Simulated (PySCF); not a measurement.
# Fm: excitation energy

Fm [Rn] 5f12 7s2 (high-spin determinant) → Fm [Rn] 5f12 7s1 7p1 (high-spin determinant), as a difference of total energies. Computed with PySCF 2.14 in cc-pVDZ-X2C, with scalar relativity by spin-free X2C-1e. Correlated levels: valence: [Xe] 4f14 5d10 frozen; valence and next inner shell: [Kr] 4d10 4f14 frozen. The calculations carry no spin-orbit coupling.

```json
{"method": "UHF", "excitation energy (eV)": "1.651"}
{"method": "LDA", "excitation energy (eV)": "2.885"}
{"method": "PBE", "excitation energy (eV)": "2.663"}
{"method": "PBE0", "excitation energy (eV)": "2.494"}
{"method": "r2SCAN", "excitation energy (eV)": "2.374"}
{"method": "MP2 (valence)", "excitation energy (eV)": "2.712"}
{"method": "SCS-MP2 (valence)", "excitation energy (eV)": "2.708"}
{"method": "MP2 (valence and next inner shell)", "excitation energy (eV)": "2.741"}
{"method": "SCS-MP2 (valence and next inner shell)", "excitation energy (eV)": "2.727"}
```

Task: How much does correlation contribute at MP2 (valence and next inner shell)?

Result: 2.741 − (1.651) = 1.090 eV, measured against UHF.

A first-order spin-orbit estimate (lowest level to lowest level, LS coupling) adds 0.178 eV.

The basis was made for the ground configuration and has no added diffuse functions, so the excitation energy can come out too high.

One determinant can mix LS terms or lose the atom's symmetry, so its energy needn't be that of a pure term.
